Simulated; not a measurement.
Consider the formal exchange of groups at a Ge–Al bond: `[Cl][AlH][GeH3]` + `CBF` → `FB[CH2][GeH3]` + `[AlH2][Cl]`.

Isolated molecules relaxed with PBE0-D4/def2-TZVP; ΔE leaves out vibrations. CCSD(T)/CBS adds triple-zeta CCSD(T) − MP2 to the extrapolated MP2 energy (def2 sets, frozen cores). This one scheme is used for every species. Functionals use def2-TZVPP. B3LYP here is the variant with VWN-RPA as its local correlation; programs differ in this. For Ge outer-core shells are correlated without core-valence functions, which leaves a few kJ/mol of doubt a bond. Scalar relativity is left out up to krypton. One conformer a species, not always the lowest.

(1) Is it downhill or uphill in electronic energy at CCSD(T)/CBS, and by how much? (Estimate.)

(2) What do these levels give: revPBE-D4, BHLYP-D4, B3LYP, HF/def2-SVP, CCSD/def2-SVP, CCSD(T)/def2-SVP? (Best estimate.)

Largest T1 diagnostic among the species: 0.012.

Results:

(1) Computed: Uphill: ΔE = +7.6 kcal/mol.

(2) The calculation gave: revPBE-D4 9.3, BHLYP-D4 8.4, B3LYP 9.6, HF/def2-SVP 7.5, CCSD/def2-SVP 7.8, CCSD(T)/def2-SVP 7.6 kcal/mol.

From BLYP to BHLYP (50 % exact exchange), in def2-TZVPP and without D4, ΔE moves by −1.5 kcal/mol. Leaving LDA and LC-ωPBE aside and taking each functional with its dispersion term where it has one, the values, not all of them listed here, spread over 3.8 kcal/mol, from B97M-V to PBE-D4.

Wall-clock times of runs on species here (4 to 10 atoms): revPBE-D4/def2-TZVPP single point (4 runs), 0.4 to 2.6 s each; PBE0-D4/def2-TZVPP single point (4 runs), 0.5 to 3.7 s each; B97M-V/def2-TZVPP single point (4 runs), 1.6 to 8.5 s each; PBE0-D4/def2-TZVP vibrational analysis (4 runs), 2.9 s to 2.4 min each. They ran on 2 to 4 threads of various AMD EPYC and Arm Neoverse processors (where recorded). Some hosts were shared, and the program was a development build.
